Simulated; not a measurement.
Neutral roentgenium, 111 electrons, occupied as [Rn] 5f14 6d10 7s1 (a chosen configuration; the ground configuration is not known). Method: scalar-relativistic Kohn-Sham, exchange-only PBE, spin-polarised, spherical densities, finite nucleus; open shells are filled with parallel spins first (spin-orbit coupling, left out, can overturn this in heavy ions); Fermi nuclear charge, rms radius 6.05 fm (estimated from 0.836 A^(1/3) + 0.57 fm); computed with a radial shooting solver on a logarithmic mesh with Libxc functionals.

X-ray form factor f0, the Fourier transform of the density (f0(0) = 111):

sin(theta)/lambda (1/angstrom)  f0 (electrons)
0.05                                   109.580
0.1                                    105.821
0.15                                   100.767
0.2                                     95.303
0.25                                    89.933
0.3                                     84.870
0.4                                     75.867
0.5                                     68.261
0.6                                     61.818
0.8                                     51.623
1                                       44.102
1.25                                    37.296
1.5                                     32.244
2                                       24.463

Time and hardware: the calculation behind this needed 0.35 s on one thread of AMD EPYC 7R43. The host was shared with other jobs.
